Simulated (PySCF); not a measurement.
ClCs, charge +1, doublet, at a GFN2-xTB geometry (such geometries of metal compounds can be far from the true shape) (a state made from the parent by changing its charge; the spin is typed, not shown lowest) (core potentials on Cs).

Input for PySCF:
```python
from pyscf import gto, scf, dft

mol = gto.M(
    atom='''
Cs   -0.00000000   -0.00000000   -0.81146276
Cl    0.00000000    0.00000000    2.62532068
''',
    basis='def2-tzvp',
    ecp={'Cs': 'def2-tzvp'},
    charge=1,
    spin=1,
    verbose=4,
)

mf = dft.UKS(mol)
mf.xc = 'b3lyp'
mf.kernel()
```

Q: What does this run give for the Mulliken (on the basis functions themselves) charges in atom order, number of basis functions, nuclear repulsion energy, total energy, HOMO energy?

A: 
```yaml
Mulliken (on the basis functions themselves) charges in atom order: Cs1 0.95, Cl2 0.05
number_of_basis_functions: 66
nuclear_repulsion_energy: 23.5581 Eh
total_energy: -480.1724 Eh
HOMO energy: -13.51 eV
```

These values belong to the state on which the SCF converged, which isn't shown to be the lowest.
